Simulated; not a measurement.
All-electron atom: Bk LXXXI in [Ne] 3s2 3p5.

Calculated with a radial shooting solver on a logarithmic mesh with Libxc functionals: Dirac Kohn-Sham, exchange-only PBE, spin-unpolarised, spherical densities, finite nucleus; open shells fill j = l - 1/2 first; Fermi nuclear charge, rms radius 5.82 fm (estimated from 0.836 A^(1/3) + 0.57 fm).

Energy parts (hartree):
part                   energy
total             -23846.8171
kinetic            31866.4558
electron-nucleus  -57474.0386
Hartree             2015.3337
exchange            -254.5680

Orbitals (lengths in bohr, moments of r in powers of bohr; <r^-3> diverges for s and p1/2):
orbital  occ.  eigenvalue (hartree)  <r^-3>      <r>      <r^2>       <r^4>
1s1/2       2             -5113.923       -  0.01260  0.0002248   1.471e-07
2s1/2       2             -1188.002       -  0.05161   0.003226  0.00001864
2p1/2       2             -1160.771       -  0.04142   0.002188  0.00001040
2p3/2       4             -974.0768   43820  0.05207   0.003297  0.00002116
3s1/2       2             -469.5309       -   0.1282    0.01893   0.0005350
3p1/2       2             -459.2109       -   0.1191    0.01664   0.0004336
3p3/2       3             -408.9783   13040   0.1354    0.02128   0.0006904

The highest occupied level is 3p3/2 at -11128.9 eV. Summed over all electrons, <r^2> = 0.1594 bohr^2, which gives a Langevin (diamagnetic) susceptibility term of -0.126 x 10^-6 cm^3/mol. The density falls to 0.001 e/bohr^3 at r = 0.43 bohr. For comparison, the ionisation energy in NIST's Atomic Spectra Database is 11190 eV (theoretical). In exact Kohn-Sham theory the highest level is minus the ionisation energy, but local and semilocal functionals leave it too shallow, through self-interaction and a potential that decays too fast; potentials with the right tail come closer. The electron density at the nucleus is 9.395e+06 e/bohr^3.

Beside tabulated values, note that spin-unpolarised runs miss the spin-polarisation part of the exchange energy of open shells.

Cost: the calculation behind this took 0.05 s of wall time on one thread (processor not recorded).
